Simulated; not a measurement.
Rb34+, configuration [He] 2s1.

Method: Dirac Kohn-Sham, revPBE, spin-unpolarised, spherical densities, finite nucleus; Fermi nuclear charge, rms radius 4.2036 fm; computed with a radial shooting solver on a logarithmic mesh with Libxc functionals.

Energy parts (hartree):
| part | energy |
|---|---|
| total | -1531.20265 |
| kinetic | 1591.10112 |
| electron-nucleus | -3160.76109 |
| Hartree | 65.30656 |
| exchange-correlation | -26.84924 |

Orbitals (lengths in bohr, moments of r in powers of bohr; <r^-3> diverges for s and p1/2; r(max) is where P^2 peaks):
1s1/2: occ. 2; eigenvalue (hartree) -657.6276; <r^4> 0.00001187; <1/r> 38.06; r(max) 0.02622
2s1/2: occ. 1; eigenvalue (hartree) -157.6609; <r^4> 0.001628; <1/r> 9.314; r(max) 0.1420
2p1/2: occ. 0; eigenvalue (hartree) -154.9720; <r^4> 0.0009924; <1/r> 9.248; r(max) 0.1092
2p3/2: occ. 0; eigenvalue (hartree) -152.1523; <r^4> 0.001072; <r^-3> 1937; <1/r> 8.916; r(max) 0.1122
3s1/2: occ. 0; eigenvalue (hartree) -68.37535; <r^4> 0.03664; <1/r> 4.056; r(max) 0.3614
3d3/2: occ. 0; eigenvalue (hartree) -66.23915; <r^4> 0.01703; <r^-3> 110.1; <1/r> 3.907; r(max) 0.2566
3d5/2: occ. 0; eigenvalue (hartree) -65.99296; <r^4> 0.01734; <r^-3> 105.7; <1/r> 3.879; r(max) 0.2581

The highest occupied level is 2s1/2 at -4290.2 eV. Summed over all electrons, <r^2> = 0.03565 bohr^2, which gives a Langevin (diamagnetic) susceptibility term of -0.0282 x 10^-6 cm^3/mol. For comparison, the ionisation energy in NIST's Atomic Spectra Database is 4356.9 eV (theoretical). In exact Kohn-Sham theory the highest level is minus the ionisation energy, but local and semilocal functionals leave it too shallow, through self-interaction and a potential that decays too fast; potentials with the right tail come closer.

Beside tabulated values, note that spin-unpolarised runs miss the spin-polarisation part of the exchange energy of open shells.

Cost: the calculation behind this needed 0.04 s of wall time on one thread (processor not recorded).
